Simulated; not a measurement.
An input meant for (LiOMe)2 ring (C2H6Li2O2) (charge 0, singlet; scaled by 1.05).

```yaml
crystal:
  periodic: [false, false, false]
  atoms:
    - {symbol: Li, position_ang: [0.910081, -0.458009, -0.605707]}
    - {symbol: O, position_ang: [-0.210894, -1.272272, 0.640399]}
    - {symbol: C, position_ang: [-0.422536, -2.552100, 1.283180]}
    - {symbol: Li, position_ang: [-0.909748, 0.458350, 0.606512]}
    - {symbol: O, position_ang: [0.211140, 1.272572, -0.639714]}
    - {symbol: C, position_ang: [0.422470, 2.552026, -1.283343]}
    - {symbol: H, position_ang: [-0.141442, -2.550334, 2.420516]}
    - {symbol: H, position_ang: [0.207449, -3.416611, 0.807663]}
    - {symbol: H, position_ang: [-1.534780, -2.915834, 1.233825]}
    - {symbol: H, position_ang: [0.140423, 2.549699, -2.420447]}
    - {symbol: H, position_ang: [1.534818, 2.915599, -1.235111]}
    - {symbol: H, position_ang: [-0.206969, 3.416903, -0.807773]}
basis:
  gaussian: {orbitals: cc-pVDZ}
magnetization: {spin_polarized: true, initial_magnetization: 1}
hamiltonian: {xc: {name: PBE}, dispersion: d3bjatm}
scf: {lower_state_search: off}
output: {forces: true}
```

```sh
$ dft run in.yaml --threads 4 --pin off --events-out ev --progress --plain --max-ram 3916MiB
```

It prints (some lines left out):

```
Error: a molecule whose nuclei and cores have a total charge of 40 cannot have a net charge of 0 together with 1 unpaired electrons
```

Q: What is wrong with this run?

A: The number of unpaired electrons doesn't fit the electron count. The input was rejected before any iteration.

Timing: the calculation behind this (12 atoms in its input) lasted 0.05 s of wall time on 4 threads of Arm Neoverse V1. The host was shared, and the program was a development build.
